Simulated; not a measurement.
The numbers below are computed, except where a source is named.
No64+, 38 electrons, occupied as [Kr] 4d2. Level of theory: scalar-relativistic Kohn-Sham, r2SCAN, spin-polarised, spherical densities, finite nucleus; open shells are filled with parallel spins first (spin-orbit coupling, left out, can overturn this in heavy ions); meta-GGA in the generalised Kohn-Sham scheme; Fermi nuclear charge, rms radius 5.9 fm (estimated from 0.836 A^(1/3) + 0.57 fm) (a radial shooting solver on a logarithmic mesh with Libxc functionals).

Normalised radial functions P(r) = r R(r), r in bohr:

| r | 3d up | 4s up | 4p up |
|---|---|---|---|
| 0.0004929 | 0.0000 | 0.2984 | 0.0064 |
| 0.0006267 | 0.0001 | 0.3455 | 0.0094 |
| 0.0007903 | 0.0001 | 0.3958 | 0.0135 |
| 0.001005 | 0.0002 | 0.4521 | 0.0196 |
| 0.001267 | 0.0003 | 0.5096 | 0.0280 |
| 0.001611 | 0.0006 | 0.5703 | 0.0406 |
| 0.002031 | 0.0011 | 0.6266 | 0.0580 |
| 0.002582 | 0.0021 | 0.6771 | 0.0836 |
| 0.003256 | 0.0038 | 0.7111 | 0.1184 |
| 0.00414 | 0.0071 | 0.7202 | 0.1685 |
| 0.005263 | 0.0132 | 0.6892 | 0.2375 |
| 0.006637 | 0.0239 | 0.6059 | 0.3264 |
| 0.008437 | 0.0438 | 0.4492 | 0.4449 |
| 0.01064 | 0.0778 | 0.2194 | 0.5853 |
| 0.01353 | 0.1389 | -0.0963 | 0.7498 |
| 0.01706 | 0.2382 | -0.4506 | 0.9075 |
| 0.02169 | 0.4051 | -0.8030 | 1.0286 |
| 0.02735 | 0.6541 | -1.0270 | 1.0435 |
| 0.03477 | 1.0267 | -1.0032 | 0.8738 |
| 0.0442 | 1.5213 | -0.6088 | 0.4498 |
| 0.05574 | 2.0774 | 0.1130 | -0.1922 |
| 0.07085 | 2.6255 | 0.9784 | -0.9385 |
| 0.08936 | 2.9628 | 1.4900 | -1.4205 |
| 0.1136 | 2.9298 | 1.2045 | -1.2744 |
| 0.1433 | 2.4619 | 0.0503 | -0.3453 |
| 0.1821 | 1.6674 | -1.4807 | 1.0817 |
| 0.2297 | 0.8905 | -2.3670 | 2.1336 |
| 0.292 | 0.3369 | -2.1454 | 2.2192 |
| 0.3712 | 0.0838 | -1.2113 | 1.4392 |
| 0.4681 | 0.0132 | -0.4326 | 0.5984 |
| 0.595 | 0.0010 | -0.0836 | 0.1395 |
| 0.7504 | 0.0000 | -0.0087 | 0.0180 |

3d up: eigenvalue -8590.3 eV, 0 radial nodes, <r> = 0.119 bohr, 90 % of the charge inside 0.183 bohr. 4s up: eigenvalue -5390.9 eV, 3 radial nodes at r = 0.0126, 0.0540, 0.144 bohr, <r> = 0.250 bohr, 90 % of the charge inside 0.354 bohr. 4p up: eigenvalue -4789.1 eV, 2 radial nodes at r = 0.0523, 0.152 bohr, <r> = 0.266 bohr, 90 % of the charge inside 0.379 bohr.

The calculation behind this took 0.17 s of wall time on one thread (processor not recorded).
